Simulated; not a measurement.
Minus the highest occupied eigenvalue as an estimate of the ionisation energy, Mo20+ to Mo39+. The LB94 potential has the -1/r tail that LDA and GGA lack but no energy functional. All-electron calculation, non-relativistic Kohn-Sham, LB94 model potential, spin-polarised, spherical densities, point nucleus; open shells are filled with parallel spins first (spin-orbit coupling, left out, can overturn this in heavy ions); relativity is left out, which matters for an element this heavy. Program: a radial shooting solver on a logarithmic mesh with Libxc functionals.

| species | configuration | HOMO | -e(HOMO) (eV) | <r> (bohr) | IE, NIST (eV) | kind |
|---|---|---|---|---|---|---|
| Mo20+ | [Ar] 3d4 | 3d up | 886.21 | 0.361 | 890 | theory |
| Mo21+ | [Ar] 3d3 | 3d up | 947.70 | 0.355 | 953 | theory |
| Mo22+ | [Ar] 3d2 | 3d up | 1010.5 | 0.349 | 1019 | theory |
| Mo23+ | [Ar] 3d1 | 3d up | 1074.7 | 0.344 | 1082 | theory |
| Mo24+ | [Ar] | 3p | 1256.1 | 0.382 | 1263 | semi-emp. |
| Mo25+ | [Ne] 3s2 3p5 | 3p down | 1315.1 | 0.378 | 1320 | semi-emp. |
| Mo26+ | [Ne] 3s2 3p4 | 3p down | 1374.8 | 0.374 | 1385 | semi-emp. |
| Mo27+ | [Ne] 3s2 3p3 | 3p up | 1444.7 | 0.371 | 1462 | semi-emp. |
| Mo28+ | [Ne] 3s2 3p2 | 3p up | 1506.5 | 0.367 | 1537 | semi-emp. |
| Mo29+ | [Ne] 3s2 3p1 | 3p up | 1568.8 | 0.364 | 1587 | semi-emp. |
| Mo30+ | [Ne] 3s2 | 3s | 1695.4 | 0.376 | 1730 | semi-emp. |
| Mo31+ | [Ne] 3s1 | 3s up | 1759.4 | 0.374 | 1790.9 | semi-emp. |
| Mo32+ | [Ne] | 2p | 4220.1 | 0.133 | 4259 | semi-emp. |
| Mo33+ | [He] 2s2 2p5 | 2p down | 4388.8 | 0.132 | 4430 | semi-emp. |
| Mo34+ | [He] 2s2 2p4 | 2p down | 4557.3 | 0.130 | 4618 | semi-emp. |
| Mo35+ | [He] 2s2 2p3 | 2p up | 4771.2 | 0.129 | 4800 | semi-emp. |
| Mo36+ | [He] 2s2 2p2 | 2p up | 4948.5 | 0.127 | 5084 | semi-emp. |
| Mo37+ | [He] 2s2 2p1 | 2p up | 5125.5 | 0.126 | 5287 | semi-emp. |
| Mo38+ | [He] 2s2 | 2s | 5379.1 | 0.148 | 5548 | semi-emp. |
| Mo39+ | [He] 2s1 | 2s up | 5543.6 | 0.147 | 5713.2 | theory |

Reference values: NIST Atomic Spectra Database (exp. = measured, semi-emp. = semi-empirical, theory = theoretical value adopted there). Relativity is left out here, which matters for elements this heavy. Open shells are spherical and high-spin; term and fine-structure splittings are not resolved. For the highly charged ions the gap to NIST does not measure LB94 alone. Relativity, which these runs lack, binds the s electron of Mo39+ more strongly by about 160 eV (Dirac minus Schroedinger energy of a one-electron ion with the same level; inner penetration adds to it), while NIST minus -e(HOMO) is 169.58 eV. Steps in the NIST column where removal passes from j = l + 1/2 to j = l - 1/2 have no counterpart in these runs.

Cost: 20 timed runs behind this took 0.05 to 0.12 s of wall time each (median 0.08 s), on one thread (processor not recorded).
